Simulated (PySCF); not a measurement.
Input for PySCF:
```python
from pyscf import gto, scf, dft

mol = gto.M(
    atom='''
C    -0.012779    0.005755    0.780914
Cl    0.025913    1.460084   -0.229918
Cl   -0.018729   -1.463320   -0.209102
H    -0.925685    0.023919    1.374053
H     0.880226   -0.003446    1.403808
''',
    basis='def2-svp',
    charge=0,
    spin=0,
    verbose=3,
)

mf = dft.RKS(mol)
mf.xc = 'wb97x'
mf = mf.density_fit(auxbasis='def2-universal-jkfit')
mf.kernel()
```

Problem. What does this run give for the dipole moment, HOMO-LUMO gap, HOMO energy, number of basis functions, nuclear repulsion energy?

Solution. 
```json
{
 "dipole_moment": "1.78 D",
 "HOMO-LUMO gap": "13.97 eV",
 "HOMO energy": "-10.98 eV",
 "number_of_basis_functions": "60",
 "nuclear_repulsion_energy": "134.6546 Eh"
}
```
